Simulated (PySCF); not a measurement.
# Unknowns

[PySCF 2.14: NMR shieldings at PBE0/pcSseg-1/GIAO; geometry from GFN2-xTB; one conformer; non-relativistic; fast rotation and ring inversion assumed for equivalent nuclei; gas phase]

Referencing at the same level of theory: 1H and 13C against TMS. Splittings of carbon signals by F and P are missing where no couplings were computed. Where no couplings were computed, multiplicities follow the n + 1 count of equivalent neighbours, and m marks all less simple cases (inequivalent or close neighbours, rings, F or P nearby). Shifts are as computed. Against solution values, carbons near 30 ppm lie about +3 ppm off and those near 130 ppm about +5 ppm. Of 1211 compounds with measured shifts, 218 miss one by over three times the rms of a fit or turn the order of signals round; such compounds aren't used in these exercises.

(1) C6H8N2O. 1H NMR (300 MHz, computed): δ 10.36 (s, 1H), 7.30 (s, 1H), 4.23 (s, 3H), 2.54 (s, 3H). 13C{1H} NMR (computed): δ 182.9, 141.3, 140.1, 132.9, 42.5, 10.8. What is it?

(2) C5H7FO3. 1H NMR (400 MHz, computed): δ 6.59 (m, 1H), 6.30 (m, 1H), 5.65 (m, 1H), 5.63 (m, 1H), 5.53 (m, 1H), 5.48 (m, 1H), 5.45 (m, 1H). 13C{1H} NMR (computed): δ 146.7, 126.7, 116.8, 105.8, 91.4. Give a structure.

(3) C8H12Si. 1H NMR (500 MHz, computed): δ 7.39 (m, 2H), 7.34 (m, 2H), 3.89 (t, 3H), 2.44 (s, 3H), 2.30 (q, 2H). 13C{1H} NMR (computed): δ 142.7 (C), 139.4 (C), 134.7 (CH), 133.0 (CH), 23.8 (CH3), 21.1 (CH2). What is it?

(4) C6F6. 13C{1H} NMR (computed): δ 148.6 (C). Give a structure.

Answers

(1) SMILES Cn1ncc(C)c1C=O. Rings plus π bonds: 4 (1 ring in the answer). 6 carbon signals for 6 carbons: no two carbons are equivalent. Carbon types of the structure: 2 × C, 2 × CH, 2 × CH3, which accounts for all hydrogens. δC 182.9: aldehyde carbonyl carbon; the double bond to the heteroatom, with no lone-pair donor beside it, deshields it most. δC 141.3: aromatic CH next to a ring nitrogen; the adjacent pyridine-type nitrogen withdraws density from it. δC 132.9: substituted aromatic carbon. δH 10.36: hydrogen on an aldehyde carbonyl carbon; deshielded by the polar, anisotropic C=O bond.

The data come from this structure; uniqueness wasn't tested.

(2) SMILES C=C[C@@H]1OCO[C@H](F)O1. Rings plus π bonds: 2 (1 ring in the answer). 5 carbon signals for 5 carbons: no two carbons are equivalent. Carbon types of the structure: 3 × CH, 2 × CH2, which accounts for all hydrogens. δC 146.7: alkene CH; the olefinic region. δC 126.7: terminal =CH2 carbon; the olefinic region. δC 116.8, 105.8, 91.4: sp3 carbon bearing two oxygens. δH 6.30, 5.53, 5.48, 5.45: hydrogen on an sp3 carbon bearing two oxygens.

The shifts were computed for this structure.

(3) `Cc1ccc(C[SiH3])cc1`. Rings plus π bonds: 4 (1 ring in the answer). 6 carbon signals for 8 carbons: some carbons are equivalent by symmetry or fast rotation. Carbon types of the structure: 2 × C, 4 × CH, 1 × CH2, 1 × CH3, leaving 3 H on heteroatoms. δC 142.7, 139.4: substituted aromatic carbon. δC 134.7, 133.0: aromatic CH; the aromatic region. δH 2.44: hydrogen on a methyl carbon on an aromatic ring; benzylic-type position, deshielded by the ring. δH 2.30: hydrogen on an sp3 CH2 bonded to Si, on an aromatic ring; benzylic-type position, deshielded by the ring.

The data come from this structure; uniqueness wasn't tested.

(4) `Fc1c(F)c(F)c(F)c(F)c1F`. Rings plus π bonds: 4 (1 ring in the answer). 1 carbon signal for 6 carbons: some carbons are equivalent by symmetry or fast rotation. Carbon types of the structure: 6 × C. δC 148.6: aromatic carbon bearing fluorine; an ipso carbon deshielded by its heteroatom.

The data come from this structure; uniqueness wasn't tested.

Timing: 4 timed runs behind this (PBE0/pcSseg-1 NMR shielding; inputs of 12 to 21 atoms) needed 26 to 85 s of wall time each, on one thread of Arm Neoverse V1 (where recorded). Some hosts were shared, so the times are rough.
